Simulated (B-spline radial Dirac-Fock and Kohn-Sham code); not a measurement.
**Pa¹⁷⁺: scattering cross sections and density moments**

System: protactinium as Pa¹⁷⁺, [Xe] 4f14 5d6.

Level of theory: configuration-average Dirac-Fock orbitals; a radial finite-basis atomic code.

* Sum of ⟨r⟩: 25.18 bohr
* Sum of ⟨r²⟩: 14.40 bohr²
* Sum of ⟨1/r⟩: 758.86 per bohr
* Langevin diamagnetic susceptibility: -11.4 × 10⁻⁶ cm³/mol
* Lamb shielding (α²/3)Σ⟨1/r⟩: 13470 ppm

Coherent scattering is the Thomson cross section weighted by f₀², without anomalous dispersion; incoherent scattering is Klein-Nishina weighted by S. The Lamb formula is the non-relativistic shielding expression. Electron correlation is left out. A dash stands where the photon energy is too low for the impulse approximation behind that column.

| hν (keV) | coherent (b) | incoherent (b) | incoherent per electron (b) |
| --- | --- | --- | --- |
| 1 | 3609 | – | – |
| 2 | 3512 | – | – |
| 5 | 2968 | 3.567 | 0.0482 |
| 10 | 1996 | 8.798 | 0.119 |
| 50 | 289.2 | 26.16 | 0.354 |
| 100 | 95.15 | 29.00 | 0.392 |
| 200 | 28.50 | 27.07 | 0.366 |
| 500 | 5.296 | 20.66 | 0.279 |

Incoherent scattering overtakes coherent scattering between 200 and 500 keV.

Values without a named source are computed, but for edge energies of neutral atoms, which are taken from tables.
